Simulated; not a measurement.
Species: H3AlN, SMILES `[NH2][AlH-]` (charge -1, multiplicity 3).

Question: Give a relaxed geometry from B3LYP-D3(BJ)/def2-TZVPD.

Answer: One answer among several that fit: the end point of this relaxation (other conformers can exist; outside a Z-matrix the atoms follow the SMILES, hydrogens last).
Bonded distances (Å): N1–Al2 1.872, N1–H3 1.012, N1–H4 1.012, Al2–H5 1.627. Bond angles (°): Al2–N1–H3 118.2, Al2–N1–H4 118.2, H3–N1–H4 107.7, N1–Al2–H5 117.7.
